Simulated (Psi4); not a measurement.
tungsten atom (W), quintet (core potentials on W).

The Psi4 input:
```
memory 2 GB

molecule mol {
0 5
  W     0.000000    0.000000    0.000000
}

set basis def2-svp
set reference uks
set scf_type pk
set puream true
set d_convergence 1e-8
set dft_radial_points 99
set dft_spherical_points 590

energy('b97m-v')
print_variables()
```

**Question.** What number of basis functions does Psi4 with B97M-V/def2-SVP give?

**Answer.** 32

**Question.** Predict the <S^2> from B97M-V/def2-SVP.

**Answer.** 6.013

These values belong to the state on which the SCF converged, which isn't shown to be the lowest.
